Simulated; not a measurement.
Reactions of `C[N](C)[SbH2]`.

Gas-phase electronic energies from the program, PBE0-D4/def2-TZVP geometries. CCSD(T)/CBS is the MP2 limit (def2-TZVPP, def2-QZVPP) plus CCSD(T) − MP2 in def2-TZVPP, frozen cores. This one scheme is used for every species, atoms too. For atomizations the MP2-based limit and the directly extrapolated one differ by several kJ/mol either way, and by 10 to 25 for some Ge, Se and Sn compounds, so smaller differences from it don't rank the levels. Functionals use def2-TZVPP. No spin–orbit coupling; open shells (•) take unrestricted orbitals. Spin–orbit coupling would lower the free atoms: a little for C. def2 core potentials past Kr. Bonds to Sb are less sure, by a few kJ/mol each and by 10 to 20 or more in all where they break to atoms, as the def2 sets lack core-valence functions. One conformer a species, not always the lowest.

```tsv
reaction	ωB97X-V (kcal/mol)	CCSD(T)/CBS(def2) (kcal/mol)
`C[N](C)[SbH2]` + `[SiH3]CS` → `[SiH3][CH](S)[SbH2]` + `CNC`	-2.2	-2.9
`C[N](C)[SbH2]` + `F[SiH2]P` → `F[SiH2][SbH2]` + `CN(C)P`	-6.8	-5.1
`C[N](C)[SbH2]` → 2 C• + 8 H• + N• + Sb•	952.9	947.7
`C[N](C)[SbH2]` → `CC[NH][SbH2]`	-11.8	-11.5
`C[N](C)[SbH2]` + `CCN` → `CC[NH][SbH2]` + `CNC`	-4.2	-3.1
```

Largest T1 diagnostic: 0.013, for `F[SiH2][SbH2]`.

Wall-clock times of runs on species here (7 to 12 atoms): PBE0-D4/def2-TZVPP single point (9 runs), 1.2 to 4.7 s each; PBE0-D4/def2-TZVP vibrational analysis (8 runs), 47 s to 3.7 min each. They ran on 2 to 4 threads of Arm Neoverse V1 or Arm Neoverse V2 (where recorded). Some hosts were shared, so the times are rough. The program was a development build.
